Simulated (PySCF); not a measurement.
Geometry (Å), atoms numbered from 1 in this order:
```xyz
13

C     2.542   -0.664   -0.080
Si    1.437    0.051    1.239
C    -0.289    0.217    0.510
N    -1.338    0.312    0.035
Ga   -3.288    0.458   -0.834
H     3.566   -0.774    0.310
H     2.181   -1.654   -0.395
H     2.574   -0.006   -0.961
H     1.810    1.429    1.655
H     1.268   -0.833    2.423
H    -3.989    1.231    0.351
H    -3.560   -1.091   -0.984
H    -2.884    1.272   -2.126
```

Geometry: PBE0-D3(BJ)/def2-SVP; GIAO absolute shieldings from PySCF 2.14, gas phase, non-relativistic, averaged over equivalent atoms.

At BP86/pcSseg-1 (156 basis functions, 22 s wall time on 1 thread of an Arm Neoverse V1, shared host):
| atoms | σ (ppm) |
| --- | --- |
| C3 | 51.9 |
| C1 | 188.3 |
| Si2 | 399.6 |
| N4 | -40.7 |
| Ga5 | 1474.7 |
| H11/H12/H13 | 26.76 |
| H9/H10 | 26.78 |
| H6/H7/H8 | 30.69 |

Estimate the result of repeating the calculation with KT2/pcSseg-1.

Answers


| atoms | σ at KT2/pcSseg-1 | change |
| --- | --- | --- |
| C3 | 63.7 | +11.8 |
| C1 | 191.4 | +3.1 |
| Si2 | 425.2 | +25.6 |
| N4 | -23.4 | +17.3 |
| Ga5 | 1523.7 | +49.0 |
| H11/H12/H13 | 26.72 | -0.04 |
| H9/H10 | 26.70 | -0.08 |
| H6/H7/H8 | 30.60 | -0.09 |

The largest change is at Ga5 (Ga bonded to N, 3 H). Cost: 156 basis functions, 21 s wall time on 1 thread of an Arm Neoverse V1, shared host.

Relativistic effects, spin–orbit coupling among them, are left out; they matter for Ga and for the light atoms bonded to it.
